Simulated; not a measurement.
Consider the formal exchange of groups at the Si–Cl bond: `N[SiH](N)Cl` + CH₃NH₂ → `NC[SiH](N)N` + HCl.

Gas-phase electronic energies from the program, PBE0-D4/def2-TZVP geometries. CCSD(T)/CBS is the MP2 limit (def2-TZVPP, def2-QZVPP) plus CCSD(T) − MP2 in def2-TZVPP, frozen cores. This one scheme is used for every species. DFT in def2-TZVPP. Each species was taken in one conformer, which may not be the lowest.

`N[SiH](N)Cl`:

Cartesian coordinates in Å:
```
N 0.433 0.062 -1.383
Si -0.048 -0.494 0.149
N -0.092 0.840 1.197
Cl -1.850 -1.452 -0.215
H 0.175 -0.431 -2.220
H 1.268 0.612 -1.495
H 0.782 -1.515 0.830
H -0.074 0.702 2.194
H -0.595 1.675 0.942
```

CH₃NH₂:

Cartesian coordinates in Å:
```
C 0.358 0.221 -0.382
N -0.388 -0.161 0.805
H 0.023 -0.246 -1.320
H 1.412 -0.031 -0.243
H 0.304 1.304 -0.511
H -0.342 -1.161 0.949
H -1.367 0.073 0.701
```

`NC[SiH](N)N`:

Cartesian coordinates in Å:
```
N 1.430 -0.438 -1.373
C 1.402 -0.044 0.044
Si -0.328 0.176 0.753
N -1.005 1.486 -0.135
N -1.396 -1.146 0.532
H 0.837 0.187 -1.910
H 1.022 -1.360 -1.474
H 1.949 -0.796 0.624
H 1.985 0.879 0.162
H -0.245 0.338 2.239
H -1.981 1.710 -0.018
H -0.462 2.317 -0.305
H -1.518 -1.849 1.239
H -1.689 -1.459 -0.378
```

HCl:

```xyz
2

Cl   -0.113   -0.434   -0.456
H     0.113    0.434    0.456
```

| species | LDA (SPW92) energy (Eh) |
| --- | --- |
| `N[SiH](N)Cl` | -858.83809 |
| CH₃NH₂ | -95.03997 |
| `NC[SiH](N)N` | -494.51810 |
| HCl | -459.31375 |

Problem. Work out ΔE.

Solution. ΔE = (-494.51810) + (-459.31375) − (-858.83809) − (-95.03997) = 0.04621 Eh = +1.26 eV. CCSD(T)/CBS gives +1.36 eV.

Problem. What do rigid-rotor, harmonic-oscillator terms from PBE0-D4/def2-TZVP frequencies (298.15 K, 1 bar) make of the CCSD(T)/CBS value? (Best estimate.)

Solution. The calculation gave: ΔZPE = -0.13 eV, ΔH = +1.26 eV, ΔS = -16 J/(mol·K), ΔG = +1.31 eV.

Largest T1 diagnostic among the species: 0.010.

Leaving LDA and LC-ωPBE aside and taking each functional with its dispersion term where it has one, the values, not all of them listed here, spread over 0.15 eV, from revPBE-D4 to BHLYP-D4. LDA lies −0.08 eV from PBE without D4. At CCSD(T), def2-SVP lies −0.05 eV from the extrapolated value and def2-TZVPP −0.04 eV.

Wall times of runs on species here (2 to 14 atoms): CCSD(T)/def2-QZVPP single point, 0.95 s on 2 threads; CCSD(T)/def2-SVP single point (4 runs), 0.1 to 8.5 s each on 2 to 4 threads; PBE0-D4/def2-TZVPP single point (4 runs), 0.2 to 5.5 s each on 2 to 4 threads; LC-wPBE/def2-TZVPP single point, 3.1 s on 4 threads; MP2/def2-QZVPP single point (3 runs), 4.9 to 32 s each on 2 to 4 threads; PBE0-D4/def2-TZVP vibrational analysis (4 runs), 1.5 s to 3.5 min each on 2 to 4 threads. The processor was Arm Neoverse V1 (where recorded). Some hosts were shared, and the program was a development build.
